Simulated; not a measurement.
A nudged elastic band was laid between two geometries of CH₆FPSeSi (11 atoms, charge 0, multiplicity 1).

These are results of RKS PBE0-D4/def2-SVP, not measurements.

```
movable images  : 7
climbing image  : yes
spring          : 5.0 eV/Å²
optimiser       : quadratic models (default)
start path      : IDPP
force threshold : 0.05 eV/Å
iteration limit : 48
end points      : relaxed
```

First end point:

```xyz
11
Properties=species:S:1:pos:R:3
F -1.725 2.325 -0.028
C -0.702 1.497 0.389
Si -1.197 -0.316 0.111
Se 0.509 -1.683 0.792
P 1.942 -0.969 -0.841
H -0.494 1.677 1.459
H 0.217 1.738 -0.174
H -2.366 -0.673 0.964
H -1.521 -0.534 -1.328
H 3.091 -0.859 -0.002
H 2.312 -2.261 -1.321
```

Last end point:

```xyz
11
Properties=species:S:1:pos:R:3
F -1.364 2.262 -0.109
C -0.450 1.399 0.460
Si -1.026 -0.391 0.180
Se 0.503 -1.863 1.033
P 2.158 -1.599 -0.519
H -0.367 1.609 1.541
H 0.544 1.577 0.015
H -2.306 -0.621 0.911
H -1.210 -0.632 -1.282
H 2.242 -0.172 -0.518
H 1.341 -1.626 -1.692
```

(1) What changes between the two ends?

(2) What energy profile does the band end with?

(3) What is the geometry of the highest image?

(4) What are the harmonic wavenumbers there?

## Answers

(1) No bond is made or broken. The height of P5 over the plane of its neighbours goes from 0.84 to -0.82 Å.

(2) The forces met the threshold. The highest image is number 4 of 0 to 8, 1.40 eV above the first end and 1.36 eV above the last; the last end lies 0.05 eV above the first. A vibrational analysis at the climbing image gives one clearly imaginary mode, 912i cm⁻¹: a first-order saddle point.

| image | path coordinate (Å) | energy (eV) | height of P5 over the plane of its neighbours (Å) |
| --- | --- | --- | --- |
| 0 | 0.00 | 0.00 | 0.84 |
| 1 | 0.34 | 0.01 | 0.83 |
| 2 | 0.69 | 0.12 | 0.72 |
| 3 | 1.03 | 0.77 | 0.40 |
| 4 | 1.38 | 1.40 | 0.01 |
| 5 | 1.74 | 0.72 | -0.41 |
| 6 | 2.11 | 0.14 | -0.73 |
| 7 | 2.48 | 0.06 | -0.80 |
| 8 | 2.84 | 0.05 | -0.82 |

(3) 
```xyz
11
Properties=species:S:1:pos:R:3
F -1.422 2.355 -0.201
C -0.548 1.460 0.384
Si -1.201 -0.306 0.137
Se 0.332 -1.798 1.017
P 1.910 -1.399 -0.435
H -0.449 1.692 1.459
H 0.450 1.565 -0.077
H -2.487 -0.482 0.880
H -1.396 -0.594 -1.311
H 2.900 -0.444 -0.196
H 1.977 -2.107 -1.636
```

(4) 912i, 62, 89, 105, 134, 248, 297, 396, 442, 478, 594, 620, 707, 799, 863, 919, 1026, 1095, 1242, 1303, 1455, 2222, 2256, 2577, 2630, 3052, 3119 cm⁻¹.

Time of the run: 3.1 min on 2 threads of Arm Neoverse V1, with other jobs on the host, peak memory 0.36 GiB.
